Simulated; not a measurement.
Results of a calculation; reference values are marked as such.
Ionisation of Am, [Rn] 5f7 7s2, to Am+, [Rn] 5f7 7s1, under several functionals. Dirac Kohn-Sham, spin-unpolarised, spherical densities, point nucleus; open shells fill j = l - 1/2 first; a radial shooting solver on a logarithmic mesh with Libxc functionals.

XLYP: E(Am) (hartree) -30523.8412; Exc (hartree) -511.4137; IE (eV) 6.374; -e(HOMO) (eV) 1.417; <r> HOMO (bohr) 1.433; IE error (eV) +0.400
SOGGA: E(Am) (hartree) -30512.9313; Exc (hartree) -500.4235; IE (eV) 6.295; -e(HOMO) (eV) 1.565; <r> HOMO (bohr) 1.426; IE error (eV) +0.322
exchange-only PBE: E(Am) (hartree) -30515.0986; Exc (hartree) -502.5864; IE (eV) 5.827; -e(HOMO) (eV) 0.676; <r> HOMO (bohr) 1.452; IE error (eV) -0.147
exchange-only B88: E(Am) (hartree) -30517.1990; Exc (hartree) -504.7108; IE (eV) 5.801; -e(HOMO) (eV) 0.668; <r> HOMO (bohr) 1.450; IE error (eV) -0.173
LDA (Slater exchange, Perdew-Zunger correlation): E(Am) (hartree) -30505.9392; Exc (hartree) -493.3748; IE (eV) 6.636; -e(HOMO) (eV) 1.777; <r> HOMO (bohr) 1.428; IE error (eV) +0.662
AM05: E(Am) (hartree) -30506.6966; Exc (hartree) -494.1429; IE (eV) 6.349; -e(HOMO) (eV) 1.632; <r> HOMO (bohr) 1.424; IE error (eV) +0.375
Wu-Cohen GGA: E(Am) (hartree) -30519.2637; Exc (hartree) -506.8123; IE (eV) 6.395; -e(HOMO) (eV) 1.624; <r> HOMO (bohr) 1.427; IE error (eV) +0.422
B86b exchange with PBE correlation: E(Am) (hartree) -30522.9145; Exc (hartree) -510.4928; IE (eV) 6.412; -e(HOMO) (eV) 1.629; <r> HOMO (bohr) 1.426; IE error (eV) +0.438

NIST Atomic Spectra Database: 5.974 eV (measured). Closest: exchange-only PBE. The Delta-SCF values span 0.84 eV, the total energies 17.90 hartree. The highest occupied level is 5f7/2. Spin polarisation and multiplet splitting are left out, so open shells lie too high by an amount that depends on their filling.

Beside tabulated values, note that spin-unpolarised runs miss the spin-polarisation part of the exchange energy of open shells.

Timing: 16 timed runs behind this took 0.21 to 0.24 s of wall time each (median 0.22 s), on one thread (processor not recorded).
